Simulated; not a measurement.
Values are calculated unless marked as measured or tabulated.
Polarisability of the neptunium ion Np+, [Rn] 5f4 6d1 7s1, at imaginary frequency. Level of theory: scalar-relativistic Kohn-Sham, exchange-only LDA, spin-polarised, spherical densities, finite nucleus; open shells are filled with parallel spins first (spin-orbit coupling, left out, can overturn this in heavy ions); Fermi nuclear charge, rms radius 5.7436 fm (a radial shooting solver on a logarithmic mesh with Libxc functionals). Response by self-consistent Sternheimer equations with the Hartree and adiabatic exchange-only LDA kernel, the relativistic mass of each level held fixed and spin-orbit coupling left out.

w (hartree),alpha1(iw) (bohr^3)
0.00266,70.39
0.0143,69.82
0.0360,66.89
0.0697,59.47
0.118,47.83
0.186,35.15
0.280,24.55
0.413,16.93
0.605,11.67
0.892,7.864
1.35,4.970
2.12,2.820
3.59,1.368
6.94,0.5073
17.5,0.1135

Static values: alpha1 = 70.41 bohr^3 (10.43 angstrom^3; uncoupled 119.5).

Time and hardware: the calculation behind this took 2.1 s of wall time on one thread (processor not recorded).
